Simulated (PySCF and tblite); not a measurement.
Results of a calculation; reference values are marked as such.
System: C₆H₄N₂O₂, numbered as in [CH3:1]/[C:2]([C:3](=[O:4])[C:5]#[N:6])=[C:7](/[OH:8])[C:9]#[N:10].

Motion: shift of H on O8 from O8 to O4. GFN2-xTB gives an electronic barrier of 4.5 kcal/mol.

Tunnelling of the moving H, left out here, will speed the real process.

Question: What does BHandHLYP/pcSseg-1 + D3(BJ), IEF-PCM chloroform give on PBE0-D3(BJ)/def2-SVP geometries?

Answer: A barrier of 5.0 kcal/mol, 0.6 above the tight-binding barrier (from unrounded values) and, with GFN2-xTB thermal terms, ΔG‡(298 K) = 2.2 kcal/mol and k = 1.4×10¹¹ s⁻¹ (1 equivalent path).

Question: And the level of the geometries itself, PBE0-D3(BJ)/def2-SVP?

Answer: 2.1 kcal/mol.

Programs: tblite and PySCF.

The calculation behind this (14 atoms in its input) took 5.2 min (wall time) on one thread of Arm Neoverse V1, with a peak memory of 1 GiB. The host was shared, so the time is rough.
